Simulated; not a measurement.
Fm54+, 46 electrons, occupied as [Kr] 4d10.

Calculated with a radial shooting solver on a logarithmic mesh with Libxc functionals: scalar-relativistic Kohn-Sham, r2SCAN, spin-polarised, spherical densities, finite nucleus; meta-GGA in the generalised Kohn-Sham scheme; Fermi nuclear charge, rms radius 5.89 fm (estimated from 0.836 A^(1/3) + 0.57 fm).

Energy parts (eV):
| part | energy |
|---|---|
| total | -887295.49 |
| kinetic | 1096294.39 |
| electron-nucleus | -2153185.78 |
| Hartree | 181414.33 |
| exchange-correlation | -11818.43 |

Orbitals (lengths in bohr, moments of r in powers of bohr; r(90%) holds 90 % of the orbital's charge):
orbital  occ.  eigenvalue (eV)      <r>  r(90%)
1s          2        -145477.6  0.01200  0.0225
2s          2        -30383.40  0.05031  0.0790
2p          6        -24962.27  0.04811  0.0789
3s          2        -9894.480   0.1292   0.190
3p          6        -8404.114   0.1349   0.202
3d         10        -7292.216   0.1232   0.190
4s          2        -4379.636   0.2642   0.375
4p          6        -3850.263   0.2817   0.403
4d         10        -3408.130   0.2820   0.411

The highest occupied level is 4d at -3408.1 eV. The density falls to 0.001 e/bohr^3 at r = 0.81 bohr. For comparison, the ionisation energy in NIST's Atomic Spectra Database is 3403 eV (theoretical). In exact Kohn-Sham theory the highest level is minus the ionisation energy, but local and semilocal functionals leave it too shallow, through self-interaction and a potential that decays too fast; potentials with the right tail come closer.

Beside tabulated values, note that scalar-relativistic runs lack spin-orbit coupling.

Timing: the calculation behind this took 0.17 s on one thread (processor not recorded).
